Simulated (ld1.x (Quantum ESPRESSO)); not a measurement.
**Building the TM potential for uranium (U) (LDA (PZ), scalar-relativistic).**

ld1.x (Quantum ESPRESSO) 7.5 input, shortened:

```
&input
   title='U', zed=92., rel=1, dft='PZ', iswitch=3,
   config='[Rn] 5f2.5 6d1.5 7s2 7p0'
 /
 &inputp
   pseudotype=2, tm=.true., lloc=3,
   nlcc=.true., rcore=1.25
 /
4
7S  1  0   2.00   0.00  3.60  3.60  0.0
7P  2  1   0.00   0.00  4.15  4.15  0.0
6D  3  2   1.50   0.00  2.85  2.85  0.0
5F  4  3   2.50   0.00  1.75  1.75  0.0
 &test
   configts(1)='5f2.5 6d1.5 7s2 7p0'
 /
```

All-electron outer shells of the reference configuration (LDA (PZ), scalar-relativistic, ld1.x):

```csv
shell,level (eV),outermost node (bohr),outermost maximum (bohr)
6s,-49.47,0.78,1.34
6p,-24.40,0.88,1.59
5f,-4.96,0.44,1.05
7s,-4.59,1.74,3.42
6d,-2.86,1.07,2.35
7p,-1.27,2.19,4.85
```

Results:

| Quantity | Value |
| --- | --- |
| Cutoffs needed | 90 Ry and 100 Ry (the cutoffs (Ry, on a coarse ladder) from which the occupation-weighted sum of valence levels, in a spherical-Bessel basis at the reference potential, stays within 10 and 1 mRy of its value at 400 Ry) |
| Ghost test | ghost states, extra bound levels that the all-electron valence spectrum of the same l lacks: s at -330.5 eV, p at -219.4 eV, s at -80.3 eV, p at -16.3 eV, d at -6.1 eV; a true bound ghost makes a file unfit for plane-wave use (spherical-Bessel basis up to 400 Ry, 20 bohr box) |
| Configuration tests | 6 of 9 tests not solved or not reliable; not counted: 5f3 6d1 7s2 7p0 (pseudo-atom not self-consistent, printed error -148 eV); 5f3 6d2 7s0 7p0 (solver errors, printed error -141 eV); 5f3 6d1 7s0 7p0 (solver errors, printed error -134 eV); 3 more |

Generation and tests took about 5.4 s on one core of a shared server CPU.
